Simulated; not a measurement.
**Energy profile**

The step: C₂H₈OSi (CC[SiH2]O) → SiH₄O ([OH][SiH3]) + C₂H₄ (C=C); bonds formed: Si1–H4; bonds broken: Si1–C2, C3–H4 (atoms numbered as in the saddle structure below).

Si1  (0.442, 0.746, -0.336)
C2  (-0.004, -1.358, 0.038)
C3  (-1.153, -0.721, 0.517)
H4  (-1.005, 0.867, 0.330)
H5  (-0.158, 0.452, -1.657)
H6  (1.053, 0.646, 1.020)
O7  (1.445, 1.935, -0.940)
H8  (0.725, -1.731, 0.744)
H9  (-0.039, -1.856, -0.921)
H10  (-2.059, -0.713, -0.078)
H11  (-1.296, -0.587, 1.584)
H12  (2.049, 2.318, -0.300)
(Å)

Electronic energies by CCSD(T) at an estimated basis limit (MP2 extrapolated from triple and quadruple zeta, plus CCSD(T) − MP2 in triple zeta), on PBE0-D4/def2-TZVP structures; C2H8OSi, singlet; no counterpoise correction. Program: an electronic-structure code. Basis: def2-TZVPP and def2-QZVPP. Cores are frozen in the correlated methods. Extrapolation: Hartree–Fock as exp(−7.88 √X), correlation as X^−2.97.

**Question.** Give the profile in kcal/mol, counted from the start structure. (To be estimated.)

**Answer.** Computed:
```tsv
point	kcal/mol
start structure	0.00
saddle	72.75
end structure	32.26
separated: SiH4O (linked as [OH][SiH3]; Si1, H4, H5, H6, O7, H12; singlet) + C2H4 (linked as [CH2][CH2]; C2, C3, H8, H9, H10, H11; singlet)	34.37
```

The T1 diagnostic stays at or below 0.016.

For scale, one of the runs: CCSD(T)/def2-TZVPP, 247 basis functions, launched by `dft run in.yaml --threads 4 --pin off --events-out ev --progress --plain --max-ram 9574MiB`. Hardware: 4 CPU threads of an Arm Neoverse V1, shared host. Wall time 120 s; peak host memory 5.1 GiB.
